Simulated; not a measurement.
Someone proposes this structure and relaxes it. H8O3Si3 (intended: SMILES O[SiH2][Si](O)(O)[SiH3]), all coordinates scaled by 1.20.

```xyz
14

O      1.3425    -2.2364    -1.8635
Si     1.9704    -0.5786    -0.8154
Si    -0.1600     0.8579    -0.0550
O     -1.1891     1.4867    -1.7244
O      0.4601     2.4952     1.0307
Si    -1.7532    -0.6791     1.4555
H      0.7975    -1.7960    -2.8232
H      3.0128     0.4112    -1.8387
H      2.8629    -1.0930     0.6168
H     -2.0865     2.1383    -1.2974
H      1.0375     2.0384     1.9636
H     -0.8627    -1.2142     2.8815
H     -2.2655    -2.0830     0.5176
H     -3.1667     0.2527     1.9519
```
Charge 0, spin multiplicity 1.

Task: What does the optimisation end at, by PBE0/def2-TZVP, restricted?

Result: After 41 energy evaluations the energy has fallen by 923.4 kJ/mol and the intended bonds are there. Against the start: Newly counted as bonds: O1–H7 (1.19 → 0.96 Å), Si2–Si3 (2.68 → 2.35 Å), Si2–H8 (1.76 → 1.49 Å), Si2–H9 (1.76 → 1.49 Å), Si3–Si6 (2.68 → 2.36 Å), O4–H10 (1.19 → 0.96 Å), O5–H11 (1.19 → 0.96 Å), Si6–H12 (1.76 → 1.49 Å), and likewise Si6–H13 and Si6–H14. The end point (C1): minimum.

Final geometry:
Distances (Å): O1–Si2 1.654, O1–H7 0.960, Si2–Si3 2.353, Si2–H8 1.491, Si2–H9 1.486, Si3–O4 1.663, Si3–O5 1.653, Si3–Si6 2.359, O4–H10 0.959, O5–H11 0.958, Si6–H12 1.488, Si6–H13 1.488, Si6–H14 1.495; angles (°): Si2–O1–H7 114.4, O1–Si2–Si3 107.0, O1–Si2–H8 111.8, O1–Si2–H9 107.5, Si3–Si2–H8 110.1, Si3–Si2–H9 112.5, H8–Si2–H9 107.9, Si2–Si3–O4 99.9, Si2–Si3–O5 108.4, Si2–Si3–Si6 117.7, O4–Si3–O5 113.0, O4–Si3–Si6 108.9, O5–Si3–Si6 108.8, Si3–O4–H10 119.4, Si3–O5–H11 118.8, Si3–Si6–H12 111.2, Si3–Si6–H13 111.2, Si3–Si6–H14 109.8, H12–Si6–H13 108.8, H12–Si6–H14 107.8, H13–Si6–H14 107.9.

Bonds are judged by distance (1.2 times the sum of covalent radii, 1.32 for bridging hydrogen, 1.5 where pieces are held stiffly; atoms across a flat four-ring of two O, N, S or halogen bridges, and doubly bridged s-block atoms, are not joined).
